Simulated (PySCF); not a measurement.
A GIAO shielding run with PySCF (density fitting, non-relativistic, gas phase) on `CC[C@@H]1C[SiH2][C@H](Cl)CO1`, C$_{6}$H$_{13}$ClOSi:

```
$ OMP_NUM_THREADS=1 python probes_run.py task.json out

{"job": {"kind": "nmr", "xc": "PBE0", "basis": "pcSseg-1"}, "charge": 0, "multiplicity": 1}
C     -2.848521    -0.595516    -0.591536
C     -1.963837     0.576788    -0.186915
C     -0.556939     0.119772     0.206915
C      0.277491     1.288058     0.750242
Si     2.036145     0.698677     1.149015
C      2.404183    -0.470961    -0.320239
Cl     2.928313     0.552228    -1.694636
C      1.155458    -1.246448    -0.723932
O      0.028029    -0.451317    -0.949302
H     -2.396257    -1.124943    -1.425532
H     -3.833261    -0.244245    -0.889889
H     -2.966398    -1.290591     0.237409
H     -1.872121     1.269971    -1.024058
H     -2.407239     1.108833     0.656592
H     -0.635268    -0.659115     0.986481
H     -0.219248     1.706384     1.624681
H      0.302064     2.066984    -0.013057
H      2.043862    -0.117343     2.372609
H      3.021342     1.773471     1.189830
H      3.217688    -1.174078    -0.143163
H      0.952134    -1.987162     0.069484
H      1.321971    -1.780062    -1.665339
```

Hardware: 1 thread of an Arm Neoverse V2, shared host. The job also computes population analyses, field gradients, ring-centre shieldings.

Problem. How large is the calculation?

Solution. 88 electrons, 232 basis functions and 1247 auxiliary functions.

Problem. How long does it take, and how much memory does it need?

Solution. 61 s of wall time, with 13 SCF cycles and 4 response iterations; peak memory 1.1 GiB. Times on a shared host scatter by some tens of per cent.
